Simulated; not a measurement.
The numbers below are computed, except where a source is named.
All-electron atom: W V in [Kr] 4d10 4f14 5s2 5p4 5d2 6d2 (not the ground configuration).

Code: a radial shooting solver on a logarithmic mesh with Libxc functionals. Model: Dirac Kohn-Sham, PBEsol, spin-unpolarised, spherical densities, finite nucleus; open shells fill j = l - 1/2 first; Fermi nuclear charge, rms radius 5.3658 fm.

Energy parts (eV):
part                       energy
total                  -439473.11
kinetic                 494885.85
electron-nucleus      -1093369.54
Hartree                 167663.25
exchange-correlation     -8652.68

Orbitals (lengths in bohr, moments of r in powers of bohr; r(max) is where P^2 peaks):
orbital	occ.	eigenvalue (eV)	<r>	r(max)
1s1/2	2	-69411.67	0.01835	0.01146
2s1/2	2	-12026.33	0.07697	0.06589
2p1/2	2	-11507.18	0.06366	0.04897
2p3/2	4	-10155.17	0.07162	0.05580
3s1/2	2	-2818.114	0.2006	0.1856
3p1/2	2	-2586.124	0.1906	0.1737
3p3/2	4	-2293.784	0.2053	0.1878
3d3/2	4	-1901.780	0.1797	0.1470
3d5/2	6	-1838.169	0.1842	0.1509
4s1/2	2	-631.3808	0.4496	0.4212
4p1/2	2	-535.0728	0.4547	0.4209
4p3/2	4	-467.2623	0.4880	0.4505
4d3/2	4	-308.7414	0.5046	0.4472
4d5/2	6	-296.2393	0.5160	0.4566
4f5/2	6	-97.5055	0.5931	0.4257
4f7/2	8	-95.2347	0.6016	0.4306
5s1/2	2	-139.7032	1.042	0.9552
5p1/2	2	-109.9862	1.128	1.017
5p3/2	2	-98.9540	1.210	1.093
5d3/2	2	-57.4263	1.506	1.309
5d5/2	0	-56.0493	1.537	1.337
6d3/2	2	-24.2500	3.457	3.315
6d5/2	0	-23.9403	3.497	3.360

The highest occupied level is 6d3/2 at -24.250 eV. The configuration is held as typed, so some empty levels lie below it. The density falls to 0.001 e/bohr^3 at r = 4.82 bohr. Summed over all electrons, <r^2> = 52.41 bohr^2, which gives a Langevin (diamagnetic) susceptibility term of -41.5 x 10^-6 cm^3/mol.

Run time: the calculation behind this took 0.14 s of wall time on one thread (processor not recorded).
